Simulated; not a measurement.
The einsteinium ion Es+, 98 electrons, occupied as [Rn] 5f11 7s1. All-electron calculation, scalar-relativistic Kohn-Sham, LDA (Slater exchange, Perdew-Wang correlation), spin-polarised, spherical densities, finite nucleus; open shells are filled with parallel spins first (spin-orbit coupling, left out, can overturn this in heavy ions); Fermi nuclear charge, rms radius 5.85 fm (estimated from 0.836 A^(1/3) + 0.57 fm). Program: a radial shooting solver on a logarithmic mesh with Libxc functionals.

Unscreened Slater integrals over Kohn-Sham orbitals (eV). They are taken over the spin-up orbitals.

| integral | value |
|---|---|
| F0(7s,7s) | 7.0703 |
| F0(7s,5f) | 8.9322 |
| G3(7s,5f) | 0.51093 |
| F0(7s,6p) | 8.6464 |
| G1(7s,6p) | 0.93186 |
| F0(7s,6s) | 8.8609 |
| G0(7s,6s) | 0.33213 |
| F0(5f,5f) | 21.793 |
| F2(5f,5f) | 10.637 |
| F4(5f,5f) | 6.8977 |
| F6(5f,5f) | 5.0494 |
| F0(5f,6p) | 17.087 |
| F2(5f,6p) | 7.3940 |
| G2(5f,6p) | 4.8600 |
| G4(5f,6p) | 3.5558 |
| F0(5f,6s) | 20.096 |
| G3(5f,6s) | 6.2149 |
| F0(6p,6p) | 15.076 |
| F2(6p,6p) | 8.1905 |
| F0(6p,6s) | 16.682 |
| G1(6p,6s) | 10.078 |
| F0(6s,6s) | 19.191 |

Derived for the open shells (J is the average intra-shell exchange parameter used in DFT+U). 5f: F4/F2 = 0.648, F6/F2 = 0.475, J = (286 F2 + 195 F4 + 250 F6)/6435 = 0.8779 eV.

The calculation behind this took 0.46 s (wall time) on one thread (processor not recorded).
